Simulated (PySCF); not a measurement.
# Deprotonation enthalpy (ΔH): calculation against experiment

Computed at ωB97X-D3(BJ)/ma-def2-TZVP // PBE0-D3(BJ)/ma-def2-SVP with PySCF (density fitting, grid level 2). ωB97X-D3(BJ) is ωB97X-V with D3(BJ) in place of VV10. Thermal corrections: PBE0-D3(BJ)/ma-def2-SVP frequencies, unscaled, ideal gas at 298.15 K and 1 bar, quasi-RRHO entropy.

| molecule | computed / kJ/mol | measured / kJ/mol | difference |
| --- | --- | --- | --- |
| trifluoromethanesulfonic acid, `O=S(=O)(O)C(F)(F)F` (CHF3O3S) | 1258 | 1278 | -20 |
| `c1cc[pH]c1` (C4H5P) | 1430 | 1415 | 15 |
| ethanethial, `CC=S` (C2H4S) | 1458 | 1458 | 0 |
| isobutyraldehyde, `CC(C)C=O` (C4H8O) | 1539 | 1535 | 4 |
| dimethyl sulfoxide, `CS(C)=O` (C2H6OS) | 1589 | 1564 | 24 |
| pyrazine, `c1cnccn1` (C4H4N2) | 1656 | 1643 | 13 |
| dimethylamine, `CNC` (C2H7N) | 1665 | 1656 | 9 |

Measured values: NIST Chemistry WebBook, evaluated or the median of agreeing entries. Evaluated proton affinities, basicities and acidities carry uncertainties of about 8 kJ/mol, some more. Mean signed difference 6.5 kJ/mol, mean absolute 12.2 kJ/mol, over these rows.

What do calculation and experiment give for 1-pentyne, `C#CCCC` (C5H8)?

Computed 1604 kJ/mol, measured 1589 kJ/mol.

Differences come from unrounded values, so a last digit can differ from that of the printed terms.

Cost: 8 timed runs behind this (inputs of 7 to 13 atoms) took 1.9 to 14 min of wall time each (median 6.4 min), on one thread of various AMD EPYC, Arm Neoverse and Intel Xeon processors. The hosts were shared with other jobs, which can slow a run.
